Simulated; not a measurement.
`C=COC[SiH3]` → `[CH2]OC=C`• + `[SiH3]`• at 500 K and 1 bar (homolysis of the C–Si bond).

Calculated with an electronic-structure code (gas phase, PBE0-D4/def2-TZVP geometries, no zero-point term in ΔE). CBS: MP2 limit from def2 TZ/QZ plus the TZ coupled-cluster correction, frozen cores. This one scheme is used for every species. Open shells (•) are unrestricted, without spin–orbit coupling. One conformer a species, not always the lowest.

| species | CCSD(T)/CBS energy (Eh) | H − E (kJ/mol) | S (J/(mol·K)) |
| --- | --- | --- | --- |
| `C=COC[SiH3]` | -483.17308 | 310.9 | 410.5 |
| `[CH2]OC=C`• | -192.22876 | 220.2 | 347.4 |
| `[SiH3]`• | -290.80808 | 75.1 | 240.4 |

H − E and S are ideal-gas, rigid-rotor, harmonic terms from PBE0-D4/def2-TZVP, for one conformer and one mirror image of each species, with the whole ground term of open shells counted as degenerate. 1 Eh = 2625.50 kJ/mol, R = 8.31446 J/(mol·K).

Question: By hand: ΔE, ΔH, ΔS and ΔG.

Answer: ΔE = (-192.22876) + (-290.80808) − (-483.17308) = 0.13624 Eh = 357.7 kJ/mol. Δ(H − E) = 220.2 + 75.1 − 310.9 = -15.6, so ΔH = 342.1 kJ/mol. ΔS = 347.4 + 240.4 − 410.5 = 177.3 J/(mol·K). ΔG = 342.1 − 500 × (177.3)/1000 = 253.5 kJ/mol.

Question: By hand: the equilibrium constant, and the temperature at which ΔG would vanish if ΔH and ΔS stayed fixed.

Answer: log₁₀ K = −ΔG/(RT ln 10) = -26.5. ΔG = 0 at ΔH/ΔS = 1929 K.

The number of gas molecules changes by +1, which sets the sign of ΔS. A doubt of 5 kJ/mol in ΔE shifts log₁₀ K by 0.5 here. Other conformers and mirror images would add mixing entropy, several J/(mol·K) or more a flexible species. These are equilibria of isolated gas molecules and say nothing of rates. Largest T1 diagnostic: 0.018 (customary marks: 0.02 for closed shells, 0.045 for open ones).

Wall-clock times of runs on species here (4 to 13 atoms): PBE0-D4/def2-TZVP relaxation (3 runs), 2 to 19 s each; PBE0-D4/def2-TZVP vibrational analysis (3 runs), 19 s to 2.9 min each. They ran on 2 to 4 threads of AMD EPYC 7R13 or Arm Neoverse V2 (where recorded). Some hosts were shared, and the program was a development build.
